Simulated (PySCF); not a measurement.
Spectra and structures to be paired. Computed with PySCF, TDDFT B3LYP/def2-SVPD, vertical, gas phase, core orbitals frozen in the response. Geometries: GFN2-xTB; one conformer of each isolated species. Triplets are in the Tamm–Dancoff approximation.

A. `[SiH3]O[C@@H]1SC[C@H]1S`
B. `C#CC1=C(C#C)CC1`
C. `CC(=O)c1ccnnn1`
D. `PP1CC=CC1`

Lowest singlet levels (six at most, fewer where fewer were computed) with oscillator strengths:

1. 270 nm (f 0.001); 235 nm (f 0.012); 229 nm (f 0.010); 217 nm (f 0.004); 215 nm (f 0.045); 209 nm (f 0.015); T1 4.14 eV
2. 442 nm (f 0.000); 382 nm (f 0.000); 365 nm (f 0.003); 321 nm (f 0.001); 305 nm (f 0.001); 255 nm (f 0.000); T1 2.34 eV
3. 242 nm (f 0.002); 234 nm (f 0.105); 214 nm (f 0.017); 210 nm (f 0.075); 207 nm (f 0.000); 204 nm (f 0.024); T1 4.32 eV
4. 271 nm (f 0.416); 262 nm (f 0.000); 249 nm (f 0.000); 221 nm (f 0.000); 219 nm (f 0.000); 208 nm (f 0.026); T1 2.71 eV

**Question.** Match each spectrum to its molecule.

**Answer.** 1 = A, 2 = C, 3 = D, 4 = B.
- A: S1 at 4.58 eV, HOMO→LUMO (80%), HOMO→LUMO+1 (15%); Löwdin shares by element: HOMO sulfur 70% or more, carbon 17% or more; LUMO sulfur 48%, carbon 11% or more, silicon 8% (atoms not listed hold the other 33%); HOMO -6.48 and LUMO -0.63 eV.
- B: S1 at 4.58 eV, HOMO→LUMO (93%); Löwdin shares by element: HOMO carbon 65% or more (atoms not listed hold the other 35%); LUMO carbon 66% or more (atoms not listed hold the other 34%); HOMO -6.38 and LUMO -1.74 eV; point group C2v, 4 of its 6 listed states under f = 0.0005.
- C: S1 at 2.80 eV, HOMO→LUMO (99%); Löwdin shares by element: HOMO nitrogen 86%, carbon 5% or more; LUMO carbon 32% or more, oxygen 16%, nitrogen 16% or more (atoms not listed hold the other 37%); HOMO -7.11 and LUMO -3.15 eV; point group Cs, 3 of its 6 listed states under f = 0.0005.
- D: S1 at 5.13 eV, HOMO→LUMO+1 (99%); Löwdin shares by element: HOMO phosphorus 78%, carbon 11% or more; LUMO (one of a set within 0.03 eV) phosphorus 59%, carbon 15% or more (atoms not listed hold the other 26%); HOMO -6.12 and LUMO -0.10 eV; point group Cs, 1 of its 6 listed states under f = 0.0005.
A and B have S1 within 0.01 eV of each other; their strongest listed levels stand at 5.78 eV (f 0.045) and 4.58 eV (f 0.416).

Cost: 4 timed runs behind this (TDDFT B3LYP/def2-SVPD; inputs of 14 to 15 atoms) needed 29 to 62 s of wall time each, on one thread of Arm Neoverse V1 (where recorded). Some hosts were shared with other jobs, which can slow a run.
